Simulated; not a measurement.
```yaml
crystal:
  periodic: [false, false, false]
  atoms:
    - {symbol: C, position_ang: [-1.770048, -0.013094, -0.442067]}
    - {symbol: Si, position_ang: [0.294365, 0.094807, -0.217337]}
    - {symbol: C, position_ang: [0.919010, -1.242164, -0.105921]}
    - {symbol: N, position_ang: [0.585945, 1.365146, 1.311399]}
    - {symbol: F, position_ang: [0.794495, 1.114857, -1.458473]}
    - {symbol: H, position_ang: [-1.751814, -0.635862, 0.143246]}
    - {symbol: H, position_ang: [-1.923891, -0.535817, -1.322652]}
    - {symbol: H, position_ang: [-2.247580, 1.001325, -0.673478]}
    - {symbol: H, position_ang: [0.814465, -1.869816, 0.881653]}
    - {symbol: H, position_ang: [2.305515, -0.788474, 0.158320]}
    - {symbol: H, position_ang: [1.204217, -1.619419, -0.800475]}
    - {symbol: H, position_ang: [-0.457268, 2.275926, 1.107355]}
    - {symbol: H, position_ang: [0.965734, 1.169212, 1.579041]}
basis:
  gaussian: {orbitals: x2c-TZVPPall, final_grid: {core_spheres: 5, valence_spheres: 4, degree: 11}}
hamiltonian: {xc: {name: wB97}}
relax: {f_tol: 0.001, max_steps: 2}
output: {forces: true}
```

```sh
$ dft run in.yaml --threads 4 --pin off --events-out ev --progress --plain --max-ram 10444MiB
```

It prints (some lines left out):

```
Functional definition: wB97
1445 factors; their error is unknown
632 factors; integrals over basis functions are off by at most 1.7e-6 eV
mean field evaluation 1: about -14262.8044 eV, gradient 9.7e1 eV
mean field evaluation 2: about -14261.3744 eV, gradient 9.7e1 eV
mean field evaluation 4: about -14280.5088 eV, gradient 5.2e0 eV
mean field evaluation 8: about -14280.5599 eV, gradient 1.2e0 eV
mean field evaluation 16: about -14280.5349 eV, gradient 9.5e-3 eV
mean field -14280.53488586 eV, -524.7999773613 hartree, gradient 8.5e-5 eV, S^2 0.000000; 0 other end points of the search recorded, 0 dependent functions left out
reference -14280.53488003 eV, -524.7999771467 hartree; 25, 25 occupied and 253, 253 virtual orbitals, 1445 factors
relax step   1: F+E_penalty+E_count = -14280.53488586 eV  Δ(F+E_penalty+E_count) = +0.000e0 eV  max|allowed force component| = 1.295e2 eV/Å  Δτ_max = 0.0000 Å  (38 SCF iters, accepted)
1445 factors; their error is unknown
632 factors; integrals over basis functions are off by at most 1.5e-6 eV
mean field -14306.21245704 eV, -525.7436106971 hartree, gradient 1.5e-5 eV, S^2 0.000000; 0 other end points of the search recorded, 0 dependent functions left out
reference -14306.21245121 eV, -525.7436104829 hartree; 25, 25 occupied and 253, 253 virtual orbitals, 1445 factors
relax step   2: F+E_penalty+E_count = -14306.21245704 eV  Δ(F+E_penalty+E_count) = -2.568e1 eV  max|allowed force component| = 1.726e1 eV/Å  Δτ_max = 0.1958 Å  (48 SCF iters, accepted)
Error: geometry relaxation did not converge after 2 steps: max|allowed force component| = 1.73e1 eV/Å (threshold 1.0e-3). Raise `relax.max_steps` over both its present limit and 2, loosen `relax.f_tol`, or start from a geometry closer to equilibrium. Where this run's directory can be resumed (`checkpoint.write`), a resume goes on for up to `relax.max_steps` more
```

Question: Something in this input is off. What?

Answer: The relaxation is allowed too few steps for its threshold. The run did not converge.

The run that failed lasted 7 s of wall time on 4 threads of Intel Xeon at 2.8 GHz. The host was shared, so the time is rough. The program was a development build.
